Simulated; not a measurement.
Consider the formal exchange of groups at the Si–S bond: `O[SiH2]S[SiH2]F` + `[CH3][SnH2][F]` → `F[SiH2][CH2][SnH2][F]` + `O[SiH2]S`.

Computed with an electronic-structure code on PBE0-D4/def2-TZVP structures; ΔE is electronic, products minus reactants. CCSD(T)/CBS adds triple-zeta CCSD(T) − MP2 to the extrapolated MP2 energy (def2 sets, frozen cores). DFT in def2-TZVPP. Elements past krypton have def2 core potentials. For Sn outer-core shells are correlated without core-valence functions, which leaves a few kJ/mol of doubt a bond. One conformer a species, not always the lowest.

```csv
level,ΔE (eV)
PBE,0.61
MP2/def2-QZVPP,0.59
```

Q: What does CCSD(T)/CBS give? (An estimate is asked.)

A: Computed: +0.56 eV. The listed levels differ from it by 0.05, 0.03 eV.

Largest T1 diagnostic among the species: 0.013.

CCSD(T)/CBS has its own doubt, a few kJ/mol and more with outer-core shells, so smaller differences from it don't rank the levels.

Wall times of runs on species here: PBE0-D4/def2-TZVP vibrational analysis (3 runs), 89 s to 2.3 min each. They ran on 2 to 4 threads of AMD EPYC 7571 or Arm Neoverse V1 (where recorded). Some shared hosts; development build.
